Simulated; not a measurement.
Consider the formal exchange of groups at a C–Te bond: `CB[Te]C` + `COC#N` → `CCOC#N` + `CB[TeH]`.

Program: an electronic-structure code. Geometries: PBE0-D4/def2-TZVP. ΔE: electronic, gas phase. CCSD(T)/CBS is the MP2 limit (def2-TZVPP, def2-QZVPP) plus CCSD(T) − MP2 in def2-TZVPP, frozen cores. def2 core potentials past Kr. For Te outer-core shells are correlated without core-valence functions, which leaves a few kJ/mol of doubt a bond. One conformer a species, not always the lowest.

```csv
species,CCSD/def2-TZVPP energy (Eh)
`CB[Te]C`,-372.48961
`COC#N`,-207.59167
`CCOC#N`,-246.83041
`CB[TeH]`,-333.25530
```

**Question.** Work out ΔE.

**Answer.** ΔE = (-246.83041) + (-333.25530) − (-372.48961) − (-207.59167) = -0.00443 Eh = -11.6 kJ/mol. CCSD(T)/CBS gives -6.1 kJ/mol.

Largest T1 diagnostic among the species: 0.014.

In def2-TZVPP, CCSD(T) changes the Hartree–Fock value by +8.4 kJ/mol (the triples alone add +2.1 kJ/mol) and MP2 changes it by +12.8 kJ/mol.

Wall-clock times of runs on species here: PBE0-D4/def2-TZVP vibrational analysis (3 runs), 31 to 81 s each. They ran on 2 threads of various AMD EPYC and Intel Xeon processors. Shared hosts; development build.
